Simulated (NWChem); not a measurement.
System: GaH2SF3; SMILES of its parts S.[F][Ga]([F])[F]

NWChem input:

```
start job
memory heap 200 mb stack 900 mb global 1100 mb
geometry units angstroms noautosym nocenter noautoz
  Ga     0.050247    -0.514999    -0.067158
  F      1.014889    -1.248226     1.185647
  F     -1.690655    -0.487422     0.131744
  F      0.642820    -0.574329    -1.715336
  S      0.351221     1.965766     0.195218
  H      0.559401     2.067497    -1.138959
  H     -0.988435     2.127545     0.081978
end
basis spherical
  Ga library 6-31g*
  F library 6-31g*
  S library 6-31g*
  H library 6-31g*
end
dft
  xc b3lyp
  iterations 150
end
property
  shielding 5 1 2 3 5 6
end
task dft property
```

Structure relaxed at the PBE0/def2-SVP level.

GIAO values for the isolated, static molecule; σ is the absolute isotropic shielding, δ = σ(reference) − σ with the isolated reference molecule computed at the same levels (19F: trichlorofluoromethane, 1H: tetramethylsilane).

Atoms are numbered as in the input.

**Question.** Predict the main results of this run. (B3LYP/6-31G* (spherical d), GIAO.) Quantities: σ Ga1 (ppm); δ F2 (rotor mean) (ppm); σ S5 (ppm); δ H6 (ppm).

**Answer.** 
* **σ Ga1 (ppm)**: 1795.6
* **δ F2 (rotor mean) (ppm)**: -142.4
* **σ S5 (ppm)**: 652.9
* **δ H6 (ppm)**: 2.56
